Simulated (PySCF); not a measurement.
A species of formula C3H6Se has this rotational fingerprint, computed with PySCF, PBE0-D3(BJ)/def2-SVP geometry optimisation, gas phase:

```
Rotational constants : A = 18194, B = 1912, C = 1852 MHz
Dipole components    : |μa| = 1.10 D, |μb| = 0.14 D, |μc| = 0.35 D
Inertial defect      : -19.31 u·Å²
κ                    : -0.99
```

Task: Which candidate fits, each taken in the one conformer that was computed?
A. `C1C[Se]C1`
B. `[SeH:1][CH:2]1[CH2:3][CH2:4]1` with H–Se1–C2–C3 142°
C. `[CH2:1]=[CH:2][CH2:3][SeH:4]` with C1–C2–C3–Se4 -117°, C2–C3–Se4–H 58°
D. `[CH3:1][CH2:2][CH:3]=[Se:4]` with C1–C2–C3–Se4 -125°

Result: C. It is C=CC[SeH], a near-prolate asymmetric top, point group C1. The candidates at the same level (rigid rotor, commonest isotopes):

| SMILES | A (MHz) | B (MHz) | C (MHz) | μa (D) | μb (D) | μc (D) | Δ (u·Å²) | point group | rotor |
| --- | --- | --- | --- | --- | --- | --- | --- | --- | --- |
| C1C[Se]C1 | 9762 | 4225 | 3174 | 1.70 | 0.00 | 0.15 | -12.20 | Cs | asymmetric top |
| [SeH]C1CC1 | 15471 | 2521 | 2387 | 1.19 | 0.61 | 0.36 | -21.48 | – | near-prolate asymmetric top |
| C=CC[SeH] | 18194 | 1912 | 1852 | 1.10 | 0.14 | 0.35 | -19.31 | C1 | near-prolate asymmetric top |
| CCC=[Se] | 22570 | 1786 | 1778 | 2.32 | 0.19 | 0.47 | -21.04 | C1 | near-prolate asymmetric top |

`CCC=[Se]` has A 24 % too high; `C1C[Se]C1` has B 121 % too high; `[SeH]C1CC1` has B 32 % too high. No structure here is proved a minimum.

Cost: 4 timed runs behind this (PBE0-D3(BJ)/def2-SVP geometry optimisation; inputs of 10 atoms) took 14 to 68 s of wall time each, on one thread (processor not recorded).
